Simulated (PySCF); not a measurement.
CH6ClFOSi2, SMILES C[Si@@](O)(Cl)[SiH2]F. Heavy atoms are numbered as in [CH3:1][Si@@:2]([OH:3])([Cl:4])[SiH2:5][F:6]. Hydrogens are named by the atom that carries them.

Geometry optimised at B3LYP-D3(BJ)/def2-SVP. The structure was generated by enumeration; whether it is a known compound was not checked. The values are those of a single conformer.

Method: PBE/def2-TZVP (PySCF).

ESP charges are fitted to the potential on shells at 1.4 to 2.0 van der Waals radii. Atomic charges (e), one atom of each kind:

```
atom          IAO  Löwdin  ESP fit  Mulliken  meta-Löwdin
----------  -----  ------  -------  --------  -----------
C1 (CH3)    -0.76   -0.46    -0.71     -0.46        -0.62
Si2          0.98   -0.28     0.46      0.44         0.88
O3 (OH)     -0.76   -0.09    -0.60     -0.47        -0.72
Cl4         -0.33    0.21    -0.19     -0.24        -0.31
Si5 (SiH2)   0.75    0.11     0.40      0.36         0.64
F6          -0.52   -0.01    -0.24     -0.29        -0.48
H on C1      0.17    0.14     0.21      0.14         0.14
H on O3      0.37    0.18     0.43      0.31         0.35
H on Si5    -0.12   -0.03    -0.06     -0.03        -0.09
```

Computed Mayer and Wiberg (Löwdin basis) orders of the bonds:
```tsv
bond	Mayer	Wiberg
C1–Si2	0.94	1.22
Si2–O3	1.27	1.69
Si2–Cl4	1.13	1.73
Si2–Si5	0.91	1.02
Si5–F6	1.11	1.73
```
